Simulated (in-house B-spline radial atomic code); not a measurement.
Successive ionisation energies of actinium; each step leads to the configuration of the next row (after the last: [Ne] 3s2 3p6). Dirac energy differences include first-order Breit, QED and recoil terms. NIST's values go from ground level to ground level; the uncertainty of those that are theory runs from under 0.1 % in few-electron ions to several per cent in heavy many-electron ones. Computed with a radial B-spline atomic code at the basis-set limit: Dirac-Hartree-Fock, jj configuration that fills j = l - 1/2 first, finite nuclei.

A number in brackets counts the electrons of a j subshell.

```json
{"ion": "Ac63+", "configuration": "[Ar] 3d3/2(4) 3d5/2(4)", "ionisation energy (eV)": "7094.1", "tabulated value (eV)": "7088", "tabulated kind": "tabulated theory", "computed minus tabulated (eV)": "6", "highest orbital": "3d5/2", "largest mean radius (bohr)": "0.15674"}
{"ion": "Ac64+", "configuration": "[Ar] 3d3/2(4) 3d5/2(3)", "ionisation energy (eV)": "7260.0", "tabulated value (eV)": "7265", "tabulated kind": "tabulated theory", "computed minus tabulated (eV)": "-5", "highest orbital": "3d5/2", "largest mean radius (bohr)": "0.15602"}
{"ion": "Ac65+", "configuration": "[Ar] 3d3/2(4) 3d5/2(2)", "ionisation energy (eV)": "7427.5", "tabulated value (eV)": "7430", "tabulated kind": "tabulated theory", "computed minus tabulated (eV)": "-2", "highest orbital": "3d5/2", "largest mean radius (bohr)": "0.15531"}
{"ion": "Ac66+", "configuration": "[Ar] 3d3/2(4) 3d5/2(1)", "ionisation energy (eV)": "?", "tabulated value (eV)": "?", "tabulated kind": "tabulated theory", "computed minus tabulated (eV)": "?", "highest orbital": "?", "largest mean radius (bohr)": "?"}
{"ion": "Ac67+", "configuration": "[Ar] 3d3/2(4)", "ionisation energy (eV)": "7949.6", "tabulated value (eV)": "7950", "tabulated kind": "tabulated theory", "computed minus tabulated (eV)": "0", "highest orbital": "3d3/2", "largest mean radius (bohr)": "0.15391"}
{"ion": "Ac68+", "configuration": "[Ar] 3d3/2(3)", "ionisation energy (eV)": "?", "tabulated value (eV)": "?", "tabulated kind": "tabulated theory", "computed minus tabulated (eV)": "?", "highest orbital": "?", "largest mean radius (bohr)": "?"}
{"ion": "Ac69+", "configuration": "[Ar] 3d3/2(2)", "ionisation energy (eV)": "8305.2", "tabulated value (eV)": "8310", "tabulated kind": "tabulated theory", "computed minus tabulated (eV)": "-5", "highest orbital": "3d3/2", "largest mean radius (bohr)": "0.15237"}
{"ion": "Ac70+", "configuration": "[Ar] 3d3/2(1)", "ionisation energy (eV)": "8485.5", "tabulated value (eV)": "8480", "tabulated kind": "tabulated theory", "computed minus tabulated (eV)": "5", "highest orbital": "3d3/2", "largest mean radius (bohr)": "0.15161"}
```

Question: Fill in the row of Ac66+.

Answer: ionisation energy (eV): 7596.6; tabulated value (eV): 7600; computed minus tabulated (eV): -3; highest orbital: 3d5/2; largest mean radius (bohr): 0.15461.

Question: Fill in the row of Ac68+.

Answer: ionisation energy (eV): 8126.6; tabulated value (eV): 8120; computed minus tabulated (eV): 7; highest orbital: 3d3/2; largest mean radius (bohr): 0.15314.

Timing: 9 timed runs behind this needed 0.18 to 0.82 s of wall time each (median 0.36 s), on one thread (processor not recorded).
